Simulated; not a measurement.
Values are calculated unless marked as measured or tabulated.
Polarisability of neutral actinium, [Rn] 6d1 7s2, at imaginary frequency. Code: a radial shooting solver on a logarithmic mesh with Libxc functionals. Model: scalar-relativistic Kohn-Sham, LB94 model potential, spin-polarised, spherical densities, finite nucleus; open shells are filled with parallel spins first (spin-orbit coupling, left out, can overturn this in heavy ions); Fermi nuclear charge, rms radius 5.6697 fm. Response by self-consistent Sternheimer equations with the Hartree and adiabatic LDA kernel, the relativistic mass of each level held fixed and spin-orbit coupling left out.

| w (hartree) | alpha1(iw) (bohr^3) |
|---|---|
| 0.00266 | 145.1 |
| 0.0143 | 143.4 |
| 0.0360 | 135.3 |
| 0.0697 | 115.9 |
| 0.118 | 87.57 |
| 0.186 | 59.23 |
| 0.280 | 37.78 |
| 0.413 | 23.80 |
| 0.605 | 15.00 |
| 0.892 | 9.267 |
| 1.35 | 5.410 |
| 2.12 | 2.895 |
| 3.59 | 1.363 |
| 6.94 | 0.4987 |
| 17.5 | 0.1125 |

Static values: alpha1 = 145.1 bohr^3 (21.51 angstrom^3; uncoupled 305.6). C6 = 2488, triple-dipole C9 = 252500 atomic units. One-pole (London) frequency 4 C6 / (3 alpha1^2) = 0.158 hartree, against 0.204 for minus the highest occupied eigenvalue. Recommended static value: 203 bohr^3 (Schwerdtfeger and Nagle, 2023 table).

The run behind this took 2.5 s of wall time on one thread (processor not recorded).
